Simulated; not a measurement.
Q: All-electron atom: the thorium ion Th39+ in [Kr] 4d10 4f5. Method: scalar-relativistic Kohn-Sham, exchange-only LDA, spin-polarised, spherical densities, point nucleus; open shells are filled with parallel spins first (spin-orbit coupling, left out, can overturn this in heavy ions); computed with a radial shooting solver on a logarithmic mesh with Libxc functionals. Some entries of the table are withheld. Estimate them.

orbital,occ.,eigenvalue (hartree),<r^2> (bohr^2)
1s down,1,-4098.181,0.0002782
1s up,1,-4098.180,0.0002782
2s up,1,-805.7981,0.004170
2s down,1,-805.7802,0.004170
2p up,3,-683.4530,0.003690
2p down,3,-683.4375,0.003690
3s up,1,-243.5278,0.02653
3s down,1,-243.2292,0.02650
3p up,3,-209.3076,0.02815
3p down,3,-208.9967,0.02810
3d up,5,-178.8829,0.02333
3d down,5,-178.6375,0.02328
4s up,1,-98.48897,0.1141
4s down,1,-98.07446,0.1143
4p up,3,-86.61750,0.1284
4p down,3,-86.22965,0.1287
4d up,5,-74.78661,0.1326
4d down,5,-74.40221,0.1330
4f up,5,-63.00525,0.1165
4f down,0,-62.56072,0.1172
5s up,0,(1),0.3691
5s down,0,(2),0.3707
5p up,0,(3),0.4173
5p down,0,(4),0.4193

A: 
(1) 5s up eigenvalue (hartree): -52.07783
(2) 5s down eigenvalue (hartree): -51.87768
(3) 5p up eigenvalue (hartree): -47.15699
(4) 5p down eigenvalue (hartree): -46.97593

Time and hardware: the calculation behind this needed 0.24 s of wall time on one thread (processor not recorded).
